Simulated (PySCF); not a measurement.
Labels have come off several samples. The candidates:

A. SMILES CNC(=O)[C@H](C)OC(C)C
B. SMILES CNC(=O)CCOC(C)C
C. SMILES CC/C=P\c1cccc(F)c1

Spectrum 1. $^{1}$H NMR (400 MHz, computed): δ 6.51 (br, 1H), 3.67 (t, 2H), 3.52 (sept, 1H), 3.02 (d, 3H), 2.34 (t, 2H), 1.24 (d, 6H). $^{13}$C{$^{1}$H} NMR (computed): δ 171.8 (C), 76.6 (CH), 69.9 (CH2), 41.0 (CH2), 25.3 (CH3), 23.8 (CH3).

Spectrum 2. $^{1}$H NMR (400 MHz, computed): δ 8.98 (m, 1H), 7.70 (m, 1H), 7.41 (m, 1H), 7.35 (m, 1H), 7.31 (m, 1H), 2.36 (m, 2H), 1.09 (t, 3H). $^{13}$C{$^{1}$H} NMR (computed): δ 209.3 (CH), 172.3 (C), 152.5 (C), 135.6 (CH), 132.4 (CH), 124.5 (CH), 121.0 (CH), 34.0 (CH2), 19.2 (CH3).

Spectrum 3. $^{1}$H NMR (400 MHz, computed): δ 5.93 (br, 1H), 3.78 (q, 1H), 3.36 (m, 1H), 3.10 (d, 3H), 1.29 (d, 3H), 1.19 (d, 3H), 1.14 (d, 3H). $^{13}$C{$^{1}$H} NMR (computed): δ 175.6 (C), 79.4 (CH), 73.6 (CH), 26.1 (CH3), 25.5 (CH3), 23.2 (CH3), 21.8 (CH3).

PySCF 2.14 calculation with σ from GIAO-PBE0/pcSseg-1 and geometry: GFN2-xTB; a single conformation, averaged over atoms made equivalent by symmetry, fast rotation or ring inversion, non-relativistic Hamiltonian, no solvent model.

δ = σ(ref) − σ, references computed at the same level: $^{1}$H (31.72 ppm), $^{13}$C (186.93 ppm) against TMS. Splittings of carbon signals by F and P are missing where no couplings were computed. Where no couplings were computed, multiplicities follow the n + 1 count of equivalent neighbours, and m marks all less simple cases (inequivalent or close neighbours, rings, F or P nearby). Acid and N–H amide carbonyl carbons lie up to 10 ppm further downfield in solution (hydrogen bonding). Shifts are as computed. Against solution values, carbons near 30 ppm lie about +3 ppm off and those near 130 ppm about +5 ppm. Of 1211 compounds with measured shifts, 218 miss one by over three times the rms of a fit or turn the order of signals round; such compounds aren't used in these exercises. OH and NH positions are gas-phase values without hydrogen bonding to other molecules.

Which spectrum belongs to which compound?

Results:

1–B, 2–C, 3–A.

- Spectrum 1 (B): 6 $^{13}$C signals; δC 171.8 is an amide carbonyl carbon; δC 76.6 is an sp3 CH bonded to O.
- Spectrum 2 (C): 9 $^{13}$C signals; δC 172.3 is an aromatic carbon bearing fluorine; δC 135.6 is an aromatic CH.
- Spectrum 3 (A): 7 $^{13}$C signals; δC 175.6 is an amide carbonyl carbon; δC 79.4 is an sp3 CH bonded to O, α to a carbonyl.

Time and hardware: 3 timed runs behind this (PBE0/pcSseg-1 NMR shielding; inputs of 21 to 25 atoms) took 46 to 72 s of wall time each, on one thread of Arm Neoverse V1 (where recorded). Some hosts were shared with other jobs.
